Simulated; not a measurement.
Gas-phase electronic energies from the program, PBE0-D4/def2-TZVP geometries. CCSD(T)/CBS adds triple-zeta CCSD(T) − MP2 to the extrapolated MP2 energy (def2 sets, frozen cores). This one scheme is used for every species. DFT in def2-TZVPP. B3LYP here is the variant with VWN-RPA as its local correlation; programs differ in this. Each species was taken in one conformer, which may not be the lowest.

`C[SiH2]B(N)F` + `OCO` → `C[SiH2]OCO` + `NBF`  (cleavage of the Si–B bond)

`C[SiH2]B(N)F`:

Cartesian coordinates in Å:
```
C -0.417 -1.676 1.075
Si 0.147 0.105 0.880
B -0.300 0.849 -0.957
N 0.631 1.490 -1.770
F -1.554 0.726 -1.432
H 0.088 -2.325 0.357
H -0.205 -2.048 2.080
H -1.492 -1.754 0.902
H 1.621 0.200 1.113
H -0.505 0.946 1.927
H 0.397 1.864 -2.676
H 1.589 1.621 -1.499
```

`OCO`:

Cartesian coordinates in Å:
```
O -0.190 1.122 0.435
C 0.206 0.040 -0.353
O -0.172 -1.192 0.185
H -1.151 1.116 0.485
H 1.293 0.132 -0.443
H -0.248 0.070 -1.349
H 0.262 -1.288 1.039
```

`C[SiH2]OCO`:

```xyz
13

C     1.170   -1.687    1.019
Si   -0.261   -0.698    0.369
O     0.371    0.695   -0.271
C    -0.325    1.488   -1.186
O    -1.543    1.947   -0.686
H     0.814   -2.612    1.482
H     1.719   -1.120    1.775
H     1.863   -1.949    0.217
H    -1.216   -0.396    1.469
H    -0.993   -1.430   -0.704
H     0.342    2.316   -1.452
H    -0.577    0.915   -2.085
H    -1.364    2.533    0.055
```

`NBF`:

```xyz
6

N     0.604    0.201   -0.354
B    -0.565   -0.140    0.315
F    -0.711   -1.383    0.785
H     0.763    1.120   -0.725
H     1.357   -0.449   -0.505
H    -1.448    0.650    0.483
```

CCSD(T)/CBS gives -116.0 kJ/mol.

Another level gave -116.4 kJ/mol. Which?
A. PBE0-D4/def2-TZVPP
B. HF/def2-TZVPP
C. B3LYP-D4/def2-TZVPP
D. MP2/def2-TZVPP

C. B3LYP-D4 -116.4, PBE0-D4 -102.0, HF/def2-TZVPP -136.2, MP2/def2-TZVPP -123.5 kJ/mol.

Largest T1 diagnostic among the species: 0.012.

From PBE to PBE0 (25 % exact exchange), in def2-TZVPP and without D4, ΔE moves by −7.3 kJ/mol. In def2-TZVPP, CCSD(T) changes the Hartree–Fock value by +20.6 kJ/mol (the triples alone add +2.6 kJ/mol) and MP2 changes it by +12.8 kJ/mol.

CCSD(T)/CBS has its own doubt, a few kJ/mol and more with outer-core shells, so smaller differences from it don't rank the levels.

Wall-clock times of runs on species here (6 to 13 atoms): PBE0-D4/def2-TZVPP single point (4 runs), 0.45 to 2.6 s each; B3LYP-D4/def2-TZVPP single point (4 runs), 0.6 to 4.2 s each; PBE0-D4/def2-TZVP relaxation (4 runs), 3 to 29 s each; CCSD(T)/def2-TZVPP single point (4 runs), 3.1 s to 3.5 min each; PBE0-D4/def2-TZVP vibrational analysis (2 runs), 11 s to 2 min each. They ran on 2 to 4 threads of various AMD EPYC, Arm Neoverse and Intel Xeon processors (where recorded). Some hosts were shared, so the times are rough. The program was a development build.
